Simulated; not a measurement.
All-electron atom: Md in [Xe] 4f14 5d10 5f13 6s1.75 6p6 7s2 6d0.25 (fractional occupations, a model configuration).

All-electron calculation, Dirac Kohn-Sham, PBEsol, spin-unpolarised, spherical densities, point nucleus; open shells fill j = l - 1/2 first. Program: a radial shooting solver on a logarithmic mesh with Libxc functionals.

Energy parts (eV):
| part | energy |
|---|---|
| total | -975504.38 |
| kinetic | 1275312.81 |
| electron-nucleus | -2594220.97 |
| Hartree | 358759.12 |
| exchange-correlation | -15355.33 |

Orbitals (lengths in bohr, moments of r in powers of bohr; <r^-3> diverges for s and p1/2; r(max) is where P^2 peaks):
\begin{tabular}{lrrrrrr}
orbital & occ. & eigenvalue (eV) & <r> & r(max) & <r^-3> & <r^2> \\ \hline
1s1/2 & 2 & -146197.8 & 0.01177 & 0.006742 & - & 0.0001978 \\
2s1/2 & 2 & -28322.25 & 0.04854 & 0.04173 & - & 0.002869 \\
2p1/2 & 2 & -27371.34 & 0.03876 & 0.02890 & - & 0.001933 \\
2p3/2 & 4 & -21204.31 & 0.05031 & 0.03910 & 49860 & 0.003089 \\
3s1/2 & 2 & -7351.762 & 0.1271 & 0.1186 & - & 0.01868 \\
3p1/2 & 2 & -6923.244 & 0.1188 & 0.1092 & - & 0.01662 \\
3p3/2 & 4 & -5467.545 & 0.1395 & 0.1292 & 12890 & 0.02265 \\
3d3/2 & 4 & -4822.200 & 0.1196 & 0.09855 & 2317 & 0.01679 \\
3d5/2 & 6 & -4545.315 & 0.1255 & 0.1037 & 1678 & 0.01836 \\
4s1/2 & 2 & -1968.659 & 0.2742 & 0.2629 & - & 0.08506 \\
4p1/2 & 2 & -1771.227 & 0.2712 & 0.2582 & - & 0.08393 \\
4p3/2 & 4 & -1374.178 & 0.3104 & 0.2960 & 3581 & 0.1095 \\
4d3/2 & 4 & -1070.887 & 0.3038 & 0.2824 & 616.5 & 0.1063 \\
4d5/2 & 6 & -1000.983 & 0.3149 & 0.2928 & 432.8 & 0.1140 \\
4f5/2 & 6 & -601.1461 & 0.2971 & 0.2437 & 112.8 & 0.1025 \\
4f7/2 & 8 & -581.6103 & 0.3024 & 0.2481 & 104.1 & 0.1061 \\
5s1/2 & 2 & -453.8085 & 0.5558 & 0.5336 & - & 0.3457 \\
5p1/2 & 2 & -372.1770 & 0.5723 & 0.5443 & - & 0.3682 \\
5p3/2 & 4 & -268.2595 & 0.6547 & 0.6192 & 930.3 & 0.4815 \\
5d3/2 & 4 & -150.9989 & 0.7142 & 0.6539 & 137.7 & 0.5796 \\
5d5/2 & 6 & -135.7369 & 0.7423 & 0.6772 & 94.57 & 0.6262 \\
5f5/2 & 6 & -7.5218 & 1.063 & 0.7972 & 13.18 & 1.406 \\
5f7/2 & 7 & -5.3678 & 1.110 & 0.8148 & 11.64 & 1.553 \\
6s1/2 & 1.75 & -62.7576 & 1.228 & 1.118 & - & 1.688 \\
6p1/2 & 2 & -38.5269 & 1.371 & 1.211 & - & 2.120 \\
6p3/2 & 4 & -22.7966 & 1.667 & 1.436 & 127.5 & 3.151 \\
6d3/2 & 0.25 & -0.9811 & 3.548 & 2.195 & 4.542 & 16.28 \\
6d5/2 & 0 & -0.5436 & 4.176 & 2.468 & 2.381 & 23.05 \\
7s1/2 & 2 & -4.3838 & 3.716 & 3.103 & - & 15.74 \\
\end{tabular}

The highest occupied level is 6d3/2 at -0.981 eV. Summed over all electrons, <r^2> = 87.80 bohr^2, which gives a Langevin (diamagnetic) susceptibility term of -69.5 x 10^-6 cm^3/mol.

Run time: the calculation behind this took 0.4 s on one thread (processor not recorded).
